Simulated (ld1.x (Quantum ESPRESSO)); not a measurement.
**Plane-wave convergence, PAW potential for Ni (Z = 28)**

nickel (Ni), PAW, made with ld1.x (Quantum ESPRESSO) 7.5 (PBEsol, scalar-relativistic). Core [Ne] 3s2, reference 3p6 3d8 4s1 4p0 (charge +1). Waves: 4s (bound): rcut 1.55, rcutus 2.10 bohr; 4s channel at 2.5 Ry: rcut 1.55, rcutus 2.10 bohr; 3p (bound): rcut 1.05, rcutus 1.30 bohr; 4p (bound, empty): rcut 1.05, rcutus 1.30 bohr; 3d (bound): rcut 1.20, rcutus 1.65 bohr; 3d channel at 3.15 Ry: rcut 1.20, rcutus 1.65 bohr. Local part: all-electron potential smoothed inside 1.20 bohr (lloc = -1). Core correction: a·sin(br)/r model core inside 0.90 bohr. Augmentation charge: PSQ, inside the norm-conserving radii.

The pseudo-atom Hamiltonian at the reference potential is diagonalised in spherical Bessel functions j_l(qr) that vanish at 20 bohr, with q² up to the cutoff. All-electron valence levels (Ry): 4s -0.9685, 3p -5.9080, 4p -0.5531, 3d -1.3196.

Task: How do the lowest levels (Ry) of each channel move with the cutoff, and are there ghosts?

Result:

```json
{"cutoff (Ry)": "8", "s #1": "-0.9680", "s #2": "-0.2508", "s #3": "-0.0880", "p #1": "-3.6946", "p #2": "-0.3859", "p #3": "-0.1236", "d #1": "-0.2021", "f #1": "-0.0509", "f #2": "0.0481", "Σ f·Δε (mRy)": "22221.1"}
{"cutoff (Ry)": "12", "s #1": "-0.9684", "s #2": "-0.2511", "s #3": "-0.0881", "p #1": "-4.8044", "p #2": "-0.4373", "p #3": "-0.1356", "d #1": "-0.2026", "f #1": "-0.0509", "f #2": "0.0480", "Σ f·Δε (mRy)": "15557.9"}
{"cutoff (Ry)": "18", "s #1": "-0.9684", "s #2": "-0.2511", "s #3": "-0.0882", "p #1": "-5.5306", "p #2": "-0.4759", "p #3": "-0.1441", "d #1": "-0.2152", "f #1": "-0.0509", "f #2": "0.0480", "Σ f·Δε (mRy)": "11100.0"}
{"cutoff (Ry)": "21", "s #1": "-0.9685", "s #2": "-0.2521", "s #3": "-0.2081", "p #1": "-5.6749", "p #2": "-0.4856", "p #3": "-0.1462", "d #1": "-0.3742", "f #1": "-0.0509", "f #2": "0.0480", "Σ f·Δε (mRy)": "8961.6"}
{"cutoff (Ry)": "30", "s #1": "-1.8787", "s #2": "-0.9685", "s #3": "-0.2510", "p #1": "-5.8626", "p #2": "-0.5043", "p #3": "-0.1502", "d #1": "-1.2755", "f #1": "-0.0509", "f #2": "0.0480", "Σ f·Δε (mRy)": "625.3"}
{"cutoff (Ry)": "40", "s #1": "-2.6060", "s #2": "-0.9685", "s #3": "-0.2510", "p #1": "-5.8998", "p #2": "-0.5156", "p #3": "-0.1526", "d #1": "-1.3187", "f #1": "-0.0509", "f #2": "0.0480", "Σ f·Δε (mRy)": "56.5"}
{"cutoff (Ry)": "50", "s #1": "-2.7833", "s #2": "-0.9685", "s #3": "-0.2510", "p #1": "-5.9068", "p #2": "-0.5294", "p #3": "-0.1556", "d #1": "-1.3190", "f #1": "-0.0509", "f #2": "0.0480", "Σ f·Δε (mRy)": "12.6"}
{"cutoff (Ry)": "60", "s #1": "-2.8349", "s #2": "-0.9685", "s #3": "-0.2510", "p #1": "-5.9070", "p #2": "-0.5423", "p #3": "-0.1584", "d #1": "-1.3194", "f #1": "-0.0509", "f #2": "0.0480", "Σ f·Δε (mRy)": "7.5"}
{"cutoff (Ry)": "70", "s #1": "-2.8549", "s #2": "-0.9685", "s #3": "-0.2510", "p #1": "-5.9074", "p #2": "-0.5506", "p #3": "-0.1603", "d #1": "-1.3196", "f #1": "-0.0509", "f #2": "0.0480", "Σ f·Δε (mRy)": "4.3"}
{"cutoff (Ry)": "90", "s #1": "-2.8623", "s #2": "-0.9685", "s #3": "-0.2510", "p #1": "-5.9079", "p #2": "-0.5527", "p #3": "-0.1608", "d #1": "-1.3196", "f #1": "-0.0509", "f #2": "0.0480", "Σ f·Δε (mRy)": "1.0"}
{"cutoff (Ry)": "110", "s #1": "-2.8628", "s #2": "-0.9685", "s #3": "-0.2510", "p #1": "-5.9079", "p #2": "-0.5529", "p #3": "-0.1609", "d #1": "-1.3196", "f #1": "-0.0509", "f #2": "0.0480", "Σ f·Δε (mRy)": "0.6"}
{"cutoff (Ry)": "400", "s #1": "-2.8629", "s #2": "-0.9685", "s #3": "-0.2510", "p #1": "-5.9080", "p #2": "-0.5532", "p #3": "-0.1609", "d #1": "-1.3196", "f #1": "-0.0509", "f #2": "0.0480", "Σ f·Δε (mRy)": "0.0"}
```

Result: ghost state, extra bound levels that the all-electron valence spectrum of the same l lacks: s at -39.0 eV (a true bound ghost makes a file unfit for plane-wave use); 10 mRy is reached at 55 Ry and 1 mRy at 90 Ry.

The run behind this took 2.4 s of wall time on one thread (processor not recorded).
